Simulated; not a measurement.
Species: Rn+. Configuration: [Hg] 6p5 (the NIST ground configuration).

Calculated with a radial shooting solver on a logarithmic mesh with Libxc functionals: scalar-relativistic Kohn-Sham, r2SCAN, spin-polarised, spherical densities, finite nucleus; open shells are filled with parallel spins first (spin-orbit coupling, left out, can overturn this in heavy ions); meta-GGA in the generalised Kohn-Sham scheme; Fermi nuclear charge, rms radius 5.6915 fm.

Energy parts (eV):
part                       energy
total                  -640822.00
kinetic                 734353.42
electron-nucleus      -1606539.73
Hartree                 242787.35
exchange-correlation    -11423.05

Orbitals (lengths in bohr, moments of r in powers of bohr; r(90%) holds 90 % of the orbital's charge):
orbital  occ.  eigenvalue (eV)  r(90%)
1s up       1        -98678.50  0.0277
1s down     1        -98678.46  0.0277
2s up       1        -18010.24  0.0985
2s down     1        -18010.24  0.0985
2p up       3        -15275.43  0.0948
2p down     3        -15275.41  0.0948
3s up       1        -4437.347   0.239
3s down     1        -4437.336   0.239
3p up       3        -3660.930   0.248
3p down     3        -3660.914   0.248
3d up       5        -2914.208   0.233
3d down     5        -2914.191   0.233
4s up       1        -1072.889   0.510
4s down     1        -1072.857   0.510
4p up       3        -817.6611   0.551
4p down     3        -817.6288   0.551
4d up       5        -535.4592   0.591
4d down     5        -535.4221   0.591
4f up       7        -228.4478   0.639
4f down     7        -228.4058   0.639
5s up       1        -214.5646    1.09
5s down     1        -214.4698    1.09
5p up       3        -140.1587    1.25
5p down     3        -140.0980    1.25
5d up       5         -56.8188    1.59
5d down     5         -56.7016    1.59
6s up       1         -31.8224    2.67
6s down     1         -31.0151    2.67
6p up       3         -16.6770    3.40
6p down     2         -15.8040    3.43

The highest occupied level is 6p down at -15.804 eV. For comparison, the ionisation energy in NIST's Atomic Spectra Database is 19.0 eV (theoretical). In exact Kohn-Sham theory the highest level is minus the ionisation energy, but local and semilocal functionals leave it too shallow, through self-interaction and a potential that decays too fast; potentials with the right tail come closer.

Run time: the calculation behind this took 0.26 s on one thread (processor not recorded).
